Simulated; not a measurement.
The numbers below are computed, except where a source is named.
Species: N II. Configuration: [He] 2s2 2p2 (the NIST ground configuration).

Level of theory: Dirac Kohn-Sham, BLYP, spin-unpolarised, spherical densities, finite nucleus; open shells fill j = l - 1/2 first; Fermi nuclear charge, rms radius 2.5582 fm (a radial shooting solver on a logarithmic mesh with Libxc functionals).

Energy parts (hartree):
| part | energy |
|---|---|
| total | -54.02066 |
| kinetic | 53.95054 |
| electron-nucleus | -123.99793 |
| Hartree | 22.28192 |
| exchange-correlation | -6.25519 |

Orbitals (lengths in bohr, moments of r in powers of bohr; r(max) is where P^2 peaks; r(90%) holds 90 % of the orbital's charge):
orbital,occ.,eigenvalue (hartree),<r>,r(max),r(90%),<1/r>
1s1/2,2,-14.78525,0.2297,0.1482,0.412,6.643
2s1/2,2,-1.18784,1.246,0.9848,1.97,1.166
2p1/2,2,-0.76048,1.275,0.9086,2.16,1.048
2p3/2,0,-0.75958,1.277,0.9094,2.16,1.047

The highest occupied level is 2p1/2 at -20.694 eV. Summed over all electrons, <r^2> = 8.000 bohr^2, which gives a Langevin (diamagnetic) susceptibility term of -6.34 x 10^-6 cm^3/mol.

Run on one thread of a shared host, so times are rough (Arm Neoverse N1): 0.08 s of CPU time, 0.08 s wall, 18 iterations on 2189 mesh points.
